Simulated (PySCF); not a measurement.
**Correlation energy of Hs(98+) (hassium, charge +98)**

Starting occupation: [Ne]. Calculation: PySCF 2.14, in an even-tempered Gaussian basis (16 s from 110 bohr⁻², ratio 2.4; 14 p from 140 bohr⁻², ratio 2.4; 5 d from 490 bohr⁻², ratio 2.6; 4 f from 730 bohr⁻², ratio 2.6); X2C-1e with screened-nucleus spin-orbit coupling, Gaussian nucleus. Frozen: nothing; 10 electrons correlated; the 20 highest virtual spinors left out.

MP2 pair energies summed by pair of shells (mhartree):

```tsv
pair	energy	share (%)
2p1/2-2p3/2	-119.58	19.7
2p3/2-2p3/2	-108.92	18.0
1s1/2-1s1/2	-108.40	17.9
2p3/2-2s1/2	-64.26	10.6
2p1/2-2s1/2	-44.87	7.4
1s1/2-2s1/2	-43.71	7.2
1s1/2-2p1/2	-36.86	6.1
2p1/2-2p1/2	-32.15	5.3
1s1/2-2p3/2	-26.87	4.4
2s1/2-2s1/2	-21.12	3.5
```

Total MP2 correlation energy: -606.74 mhartree.

At this charge the one-electron X2C treatment keeps the bare 1/r₁₂, with no two-electron picture change or Breit term. That inflates the 1s pair energies well beyond their four-component values.
